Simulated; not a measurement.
The first iterations of a band of CH$_{4}$AlClF$_{2}$ (9 atoms, charge 0, multiplicity 1).

Level of theory: RKS B3LYP-D4/def2-SVP.

| Item | Value |
| --- | --- |
| movable images | 5 |
| climbing image | yes |
| spring | 5.0 eV/Å² |
| optimiser | quadratic models (default) |
| start path | through a guess of the saddle point |
| force threshold | 0.05 eV/Å |
| iteration limit | 60 |
| end points | relaxed |

First end point:

```xyz
9
Properties=species:S:1:pos:R:3
Al 0.028 -0.083 0.296
C 0.048 0.219 2.221
H -0.888 -0.085 2.723
H 0.894 -0.272 2.731
H 0.159 1.300 2.417
Cl 1.818 -0.010 -0.827
F -1.382 0.211 -0.552
F -0.231 -2.114 0.455
H -0.408 -2.326 1.351
```

Last end point:

```xyz
9
Properties=species:S:1:pos:R:3
Al -0.031 -0.559 -0.164
C -0.038 -0.204 2.402
H -0.993 0.302 2.591
H 0.526 -0.350 3.334
H 0.602 0.433 1.764
Cl 1.703 0.428 -0.784
F -1.489 0.221 -0.254
F -0.022 -2.217 -0.071
H -0.220 -1.214 1.995
```

| iteration | highest image above the first end (eV) | largest band force component (eV/Å) |
| --- | --- | --- |
| 1 | 1.665 | 7.111 |
| 2 | 0.696 | 2.849 |
| 3 | 0.349 | 2.684 |
| 4 | 0.212 | 1.935 |
| 5 | 0.183 | 0.771 |
| 6 | 0.137 | 0.623 |
| 7 | 0.230 | 0.621 |

**Question.** Does the band converge within its limit, and where does its top end?

**Answer.** The forces met the threshold. It ended after 22 iterations with the highest image 0.200 eV above the first end. The profile has 2 maxima (images 1, 3) with wells between them (image 2): this band takes more than one step, which may be the mechanism or a detour left from its start path. Neighbouring images differ by up to 1.4 eV, so the band resolves the path poorly. A vibrational analysis at the climbing image gives one clearly imaginary mode, 735i cm⁻¹: a first-order saddle point. The orbitals stay closed-shell, which can raise the energy where a bond breaks towards radicals; this wasn't checked here.

Time of the run: 4.9 min on 2 threads of Intel(R) Xeon(R) Platinum 8259CL CPU @ 2.50GHz (Skylake/Cascade Lake), with other jobs on the host, peak memory 0.24 GiB.
